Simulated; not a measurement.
The structure below was handed to an optimiser as a first guess. C2H7OSi (intended: SMILES C[Si](C)O), every atom displaced at random, sigma 0.20 A.

```xyz
11

C      1.2480    -0.2292     0.1238
Si     0.0867     0.4078     0.5314
C     -1.4300    -0.2853    -0.0382
O      0.2759     1.8349    -0.0248
H      2.3833    -0.1821     0.6578
H      1.4170    -1.5874     0.4759
H      2.1396    -0.3984    -0.6936
H     -1.5911    -0.6657    -1.3079
H     -2.5384    -0.0661     0.5564
H     -1.5184    -1.2677     0.4686
H     -0.4726     2.4393    -0.7493
```
Charge 0, spin multiplicity 2.

What does the optimisation end at, by PBE0/def2-TZVP, unrestricted?

After 16 energy evaluations the energy has fallen by 238.4 kcal/mol and the intended bonds are there. Against the start: Newly counted as bonds: C1–H6 (1.41 → 1.09 Å), C3–H8 (1.34 → 1.10 Å), O4–H11 (1.20 → 0.96 Å). The end point (C1): minimum.

Final geometry:
```xyz
11

C      1.5758    -0.4903     0.2081
Si     0.0126     0.4779     0.5393
C     -1.5099    -0.4448    -0.0622
O      0.2065     1.9059    -0.2879
H      2.4538     0.0529     0.5620
H      1.5462    -1.4601     0.7099
H      1.6900    -0.6605    -0.8679
H     -1.4287    -0.6476    -1.1358
H     -2.4246     0.1271     0.1099
H     -1.6101    -1.3986     0.4619
H     -0.5116     2.5381    -0.2371
```

At the end point <S²> = 0.75. Bonds are judged by distance (1.2 times the sum of covalent radii, 1.32 for bridging hydrogen, 1.5 where pieces are held stiffly; atoms across a flat four-ring of two O, N, S or halogen bridges, and doubly bridged s-block atoms, are not joined).
